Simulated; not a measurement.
Redistribution: CHBr3 + C3H4F2 → CHBr2F + C3H4BrF

Gas-phase species: CHBr3 (bromoform) `BrC(Br)Br`, singlet; C3H4F2 `F/C=C\CF`, singlet; CHBr2F (dibromofluoromethane) `FC(Br)Br`, singlet; C3H4BrF `FC/C=C\Br`, singlet. The partners trade Br for F; both sit on C, so the bond types are kept.

Shapes, held fixed at every level: PBE0-D4/def2-TZVP. Flexible molecules stand in one conformer, not always the lowest. Programs: an electronic-structure code. Electronic energies: no zero-point or thermal term.

```tsv
level	kind	ΔE (kJ/mol)	less CCSD(T)/def2-TZVPP	core time (sum over the molecules)
HF/def2-TZVPP	Hartree–Fock	-17.1	-2.2	–
PBE-D4/def2-TZVPP	GGA	-17.1	-2.2	27 s
r2SCAN-D4/def2-TZVPP	meta-GGA	-20.5	-5.6	57 s
B3LYP-D4/def2-TZVPP	global hybrid	-15.5	-0.6	50 s
PBE0-D4/def2-TZVPP	global hybrid	-17.0	-2.1	35 s
wB97M-V/def2-TZVPP	range-separated hybrid	-15.7	-0.8	2.2 min
wB97X-V/def2-TZVPP	range-separated hybrid	-16.2	-1.3	88 s
CCSD(T)/def2-TZVPP	coupled cluster or CI	-14.9	0.0	–
```

The highest level, CCSD(T)/def2-TZVPP, gives ΔE = -14.9 kJ/mol; the levels span -20.5 to -14.9. The column of differences is taken from that level and isn't an error. No measured value is set beside it here. Relativity is left out for Br. Outer-core shells of Br are correlated, in sets that cover them unevenly. Core time is wall time times threads, on shared x86 and Arm servers, and rough.

Run times: 31 timed runs behind this (inputs of 5 to 9 atoms) took 1.5 s to 3.1 min of wall time each (median 5.5 s), on 2 to 4 threads of Arm Neoverse V1 or Arm Neoverse V2 (where recorded). For example: PBE-D4/def2-TZVPP single point (4 runs), 1.5 to 3.6 s each; CCSD(T)/def2-TZVPP single point (4 runs), 59 s to 3.1 min each. This isn't a like-for-like benchmark. Some hosts were shared, so the times are rough. The program was a development build.
